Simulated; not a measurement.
Results of a calculation; reference values are marked as such.
The nuclear charge of the plutonium ion Pu2+ is varied continuously with 92 electrons held in [Rn] 5f6. Level of theory: Dirac Kohn-Sham, PBE, spin-unpolarised, spherical densities, finite nucleus; open shells are shared between the two j in proportion to 2j + 1; Fermi nuclear charge, rms radius 5.8948 fm (a radial shooting solver on a logarithmic mesh with Libxc functionals). By the Hellmann-Feynman theorem dE/dZ = E(electron-nucleus)/Z, the electronic potential at the nucleus (averaged over a nucleus of fixed radius).

Z     E (hartree)  E(electron-nucleus)/Z (hartree)   HOMO  e(HOMO) (eV)  <r> HOMO (bohr)
93    -28858.9558                         -802.297  5f7/2        -3.841            1.737
93.5  -29262.0369                         -810.030  5f7/2        -8.674            1.532
94    -29668.9915                         -817.795  5f7/2       -14.632            1.413
94.5  -30079.8394                         -825.605  5f7/2       -21.379            1.329
95    -30494.6058                         -833.469  5f7/2       -28.765            1.263

The central difference of E at Z = 94 is -817.803 hartree, to compare with the third column; the second derivative is -15.6 hartree.

Timing: 5 timed runs behind this took 0.18 to 0.22 s of wall time each (median 0.18 s), on one thread (processor not recorded).
